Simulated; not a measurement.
Consider the ligand exchange at the In–C bond: `C[CH2][In]([Cl])[CH](C)C` + NH₃ → `C[CH2][In]([NH2])[Cl]` + `CCC`.

Gas-phase electronic energies from the program, PBE0-D4/def2-TZVP geometries. CBS: MP2 limit from def2 TZ/QZ plus the TZ coupled-cluster correction, frozen cores. This one scheme is used for every species. DFT in def2-TZVPP. Elements past krypton have def2 core potentials. For In outer-core shells are correlated without core-valence functions, which leaves a few kJ/mol of doubt a bond. Each species was taken in one conformer, which may not be the lowest.

`C[CH2][In]([Cl])[CH](C)C`:

```xyz
19

C    -1.084    2.987   -1.379
C    -0.316    2.374   -0.218
In   -0.618    0.250   -0.005
Cl   -2.653   -0.361   -1.086
C     0.257   -1.535    0.861
C     1.659   -1.310    1.407
C     0.202   -2.688   -0.132
H    -0.746    2.595   -2.342
H    -0.955    4.074   -1.407
H    -2.153    2.779   -1.312
H    -0.626    2.815    0.736
H     0.759    2.552   -0.302
H    -0.419   -1.762    1.693
H     2.366   -1.044    0.615
H     2.041   -2.224    1.878
H     1.695   -0.518    2.159
H    -0.807   -2.853   -0.516
H     0.859   -2.515   -0.990
H     0.538   -3.618    0.342
```

NH₃:

```xyz
4

N    -0.089   -0.204   -0.173
H    -0.433    0.706   -0.454
H    -0.399   -0.358    0.778
H     0.921   -0.145   -0.151
```

`C[CH2][In]([NH2])[Cl]`:

Cartesian coordinates in Å:
```
C 0.037 2.042 -0.300
C -0.233 0.895 0.661
In 0.128 -1.032 -0.205
N 0.058 -2.932 0.430
Cl 1.027 -1.015 -2.386
H -0.141 3.007 0.186
H -0.606 1.995 -1.182
H 1.067 2.039 -0.661
H -1.266 0.900 1.016
H 0.401 0.958 1.549
H 0.105 -3.653 -0.274
H -0.577 -3.203 1.166
```

`CCC`:

Cartesian coordinates in Å:
```
C 0.962 0.770 -0.364
C -0.103 0.215 0.566
C -0.886 -0.929 -0.055
H 0.518 1.148 -1.289
H 1.685 -0.004 -0.640
H 1.515 1.590 0.099
H 0.365 -0.126 1.496
H -0.792 1.017 0.852
H -1.647 -1.315 0.627
H -0.225 -1.759 -0.321
H -1.392 -0.607 -0.971
```

```csv
level,ΔE (kcal/mol),difference from CCSD(T)/CBS
ωB97X-V,-11.1,-1.7
ωB97M-V,-10.3,-0.9
B2PLYP,-11.4,-2.0
PBE,-10.1,-0.7
HF/def2-TZVPP,-15.5,-6.1
MP2/def2-TZVPP,-8.7,0.7
CCSD(T)/def2-TZVPP,-9.5,-0.1
HF/def2-QZVPP,-15.6,-6.2
SCS-MP2/def2-QZVPP,-10.1,-0.7
MP2/CBS(def2),-8.6,0.8
CCSD(T)/CBS,-9.4,0
```

Largest T1 diagnostic among the species: 0.013.

In def2-TZVPP, CCSD(T) changes the Hartree–Fock value by +6.0 kcal/mol (the triples alone add +0.8 kcal/mol) and MP2 changes it by +6.8 kcal/mol. The D4 term adds +2.3 kcal/mol with B3LYP and +1.4 kcal/mol with PBE0; it sums over pairs of atoms, weighted by their polarisabilities, and B3LYP, whose exchange is more repulsive, gets the larger term.

B3LYP here is the variant with VWN-RPA as its local correlation; programs differ in this.

CCSD(T)/CBS has its own doubt, a few kJ/mol and more with outer-core shells, so smaller differences from it don't rank the levels.

Wall times of runs on species here (4 to 19 atoms): B97M-V/def2-TZVPP single point (3 runs), 1.2 to 17 s each on 2 threads, plus one NVIDIA H100 GPU for one of the runs; CCSD(T)/def2-QZVPP single point, 10 s on 2 threads; wB97M-V/def2-TZVPP single point (4 runs), 1.9 to 25 s each on 2 threads, plus one NVIDIA H100 GPU for 2 of the runs; MP2/def2-QZVPP single point (3 runs), 19 to 26 s each on 2 threads, plus one NVIDIA H100 GPU for 2 of the runs; CCSD(T)/def2-TZVPP single point (4 runs), 1.6 to 55 s each on 2 threads, plus one NVIDIA H100 GPU for 2 of the runs; PBE0-D4/def2-TZVP vibrational analysis (2 runs), 7.5 s to 1.7 min each on 2 threads. The processor was AMD EPYC 7R13 (where recorded). Some hosts and some GPUs were shared, so the times are rough. The program was a development build.
